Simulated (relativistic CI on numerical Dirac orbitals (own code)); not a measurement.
# Electric-dipole transitions in Sg⁷¹⁺

Method of calculation: Dirac-Coulomb-Breit CI, separate exchange-only KLI orbitals for each configuration, model QED (radiative potential, 1s self-energy scaled to tabulated hydrogen-like ionisation energies), unscaled Slater integrals (own radial code, finite nucleus).

Configurations in the expansion (outside the closed core [Ar] 3d10): 4s2.4p5, 4s2.4p4.4d, 4s.4p6, 4s2.4p4.4f, 4s.4p5.4d, 4s.4p5.4f, 4s2.4p3.4d.4f, 4s.4p4.4d2, 4p6.4d, 4p6.4f, 4p5.4d2, 4p4.4d3, 4p4.4d2.4f. Double excitations out of closed p, d and f shells are left out; levels of such configurations are missing from the list, as are those of other unlisted configurations, and high levels can miss mixing partners.

```csv
λ vac (nm),Lower,Upper,A (s⁻¹),log gf,S velocity/length
1.2666,4s2.4p5 2P°_3/2 [1],4s2.4p4.4d 2P_1/2 [33],3.89e+13,0.27,0.93
1.2692,4s2.4p5 2P°_3/2 [1],4s2.4p4.4d 2P_3/2 [32],2.52e+13,0.39,0.89
1.2715,4s2.4p5 2P°_3/2 [1],4s2.4p4.4d 2D_5/2 [31],2.54e+13,0.57,0.92
1.3424,4s2.4p4.4d 2F_7/2 [7],4s.4p5.4d 2D°_5/2 [128],5.52e+12,-0.05,1.03
1.3513,4s2.4p4.4d 4D_3/2 [2],4s.4p5.4d 2P°_1/2 [106],1.44e+13,-0.10,1.04
1.3533,4s2.4p4.4d 2F_7/2 [7],4s.4p5.4d 2F°_7/2 [127],6.11e+12,0.13,1.06
1.3557,4s2.4p4.4d 4D_5/2 [3],4s.4p5.4d 2D°_3/2 [110],1.45e+13,0.20,1.04
1.3559,4s2.4p4.4d 4F_9/2 [8],4s.4p5.4d 2F°_7/2 [127],1.55e+13,0.53,1.04
1.3609,4s2.4p4.4d 4P_1/2 [4],4s.4p5.4d 2P°_1/2 [106],1.37e+13,-0.12,1.05
1.3613,4s2.4p4.4d 2F_7/2 [5],4s.4p5.4d 2F°_5/2 [109],2.00e+13,0.52,1.05
1.3764,4s2.4p4.4d 2D_5/2 [12],4s.4p5.4d 2P°_3/2 [130],1.93e+13,0.34,1.06
1.3783,4s2.4p4.4d 2D_5/2 [10],4s.4p5.4d 2D°_5/2 [128],1.68e+13,0.46,1.08
1.3825,4s2.4p4.4d 2D_3/2 [6],4s.4p5.4d 2D°_3/2 [110],1.25e+13,0.16,1.09
1.3841,4s2.4p4.4d 2P_1/2 [9],4s.4p5.4d 2D°_3/2 [126],1.08e+13,0.09,1.06
1.3853,4s2.4p4.4d 2D_3/2 [6],4s.4p5.4d 2F°_5/2 [109],8.03e+12,0.14,1.07
1.3854,4s2.4p4.4d 2F_7/2 [7],4s.4p5.4d 4D°_7/2 [125],4.87e+12,0.05,1.06
1.3877,4s2.4p4.4d 4D_3/2 [2],4s.4p5.4d 4D°_5/2 [92],3.88e+12,-0.17,1.05
1.3882,4s2.4p4.4d 4F_9/2 [8],4s.4p5.4d 4D°_7/2 [125],4.70e+12,0.04,1.06
1.3913,4s2.4p4.4d 2F_7/2 [7],4s.4p5.4d 2D°_5/2 [124],1.16e+13,0.31,1.07
1.3959,4s2.4p4.4d 4D_3/2 [2],4s.4p5.4d 4P°_3/2 [89],5.17e+12,-0.22,1.05
1.3973,4s2.4p4.4d 4D_5/2 [3],4s.4p5.4d 4D°_5/2 [92],9.46e+12,0.22,1.06
1.3981,4s2.4p4.4d 2F_7/2 [5],4s.4p5.4d 2F°_7/2 [96],1.13e+13,0.42,1.09
1.4093,4s2.4p5 2P°_3/2 [1],4s.4p6 2S_1/2 [26],1.30e+13,-0.11,1.06
1.4131,4s2.4p4.4d 4F_9/2 [8],4s.4p5.4d 4F°_9/2 [123],1.04e+13,0.49,1.10
1.4155,4s2.4p4.4d 2D_5/2 [12],4s.4p5.4d 2F°_7/2 [127],6.26e+12,0.18,1.12
2.7500,4s2.4p4.4d 2D_3/2 [6],4s2.4p4.4f 2F°_5/2 [19],1.33e+12,-0.04,1.16
2.7502,4s2.4p4.4d 4D_5/2 [3],4s2.4p4.4f 4F°_7/2 [16],1.10e+12,0.00,1.17
2.7532,4s2.4p4.4d 2F_7/2 [5],4s2.4p4.4f 2G°_9/2 [17],1.51e+12,0.23,1.21
2.8003,4s2.4p5 2P°_1/2 [13],4s2.4p4.4d 2P_1/2 [72],5.33e+12,0.10,0.78
2.8315,4s2.4p5 2P°_1/2 [13],4s2.4p4.4d 2D_3/2 [71],4.14e+12,0.30,0.82
2.8455,4s2.4p4.4f 2F°_7/2 [23],4s2.4p3.4d.4f 2G_9/2 [118],2.16e+12,0.42,0.76
2.8495,4s2.4p4.4f 2G°_9/2 [17],4s2.4p3.4d.4f 2H_11/2 [93],1.29e+12,0.28,0.79
2.8499,4s2.4p5 2P°_3/2 [1],4s2.4p4.4d 2D_5/2 [12],3.83e+12,0.45,0.84
2.8536,4s2.4p4.4f 2G°_9/2 [17],4s2.4p3.4d.4f 2H_11/2 [91],1.85e+12,0.43,0.79
2.8571,4s2.4p4.4f 2F°_5/2 [14],4s2.4p3.4d.4f 2F_5/2 [86],1.81e+12,0.12,0.77
2.8597,4s2.4p4.4f 2G°_9/2 [20],4s2.4p3.4d.4f 4G_11/2 [112],1.48e+12,0.34,0.80
2.8813,4s2.4p4.4f 4F°_7/2 [16],4s2.4p3.4d.4f 2G_9/2 [87],2.43e+12,0.48,0.80
2.8863,4s2.4p4.4f 4G°_11/2 [21],4s2.4p3.4d.4f 4H_13/2 [111],2.50e+12,0.64,0.80
2.8906,4s2.4p5 2P°_3/2 [1],4s2.4p4.4d 2P_3/2 [11],2.77e+12,0.14,0.76
2.8994,4s2.4p4.4f 4F°_7/2 [16],4s2.4p3.4d.4f 2G_7/2 [85],1.43e+12,0.16,0.78
2.9086,4s2.4p4.4f 2F°_5/2 [19],4s2.4p3.4d.4f 2G_7/2 [98],1.87e+12,0.28,0.80
2.9831,4s2.4p4.4f 2F°_7/2 [25],4s2.4p3.4d.4f 2G_9/2 [116],1.74e+12,0.37,0.84
3.0117,4s2.4p4.4f 2G°_9/2 [20],4s2.4p3.4d.4f 4G_11/2 [100],1.13e+12,0.26,0.85
3.3889,4s2.4p4.4d 2F_7/2 [7],4s2.4p4.4f 2G°_9/2 [20],7.52e+11,0.11,1.20
3.3921,4s2.4p4.4d 4F_9/2 [8],4s2.4p4.4f 4G°_11/2 [21],8.82e+11,0.26,1.23
```

Terms are leading LS components. Brackets give the number of a level in order of energy, since labels repeat. The list gives strong lines, with weight on those to low levels, among the lowest 200 of 2132 levels, so that lines to higher ones, which can be the strongest, are missing. Levels whose partners in the same complex of configurations lie outside the list can be far off, and so can their lines. Rates are taken at the computed energies, electric ones in the length gauge. A velocity-to-length ratio far from 1 marks an uncertain rate.

At this charge energies of transitions that change n are usually good to better than 1 %, and those within a shell (Δn = 0) to a few per cent.

LS names give the leading component of a level, which can be under half, so a name can repeat, a term be missing and a line seem to break the LS rules.

Timing: the calculation behind this took 1.6 s of wall time on one thread of Arm Neoverse V1. The host was shared with other jobs, which can slow a run.
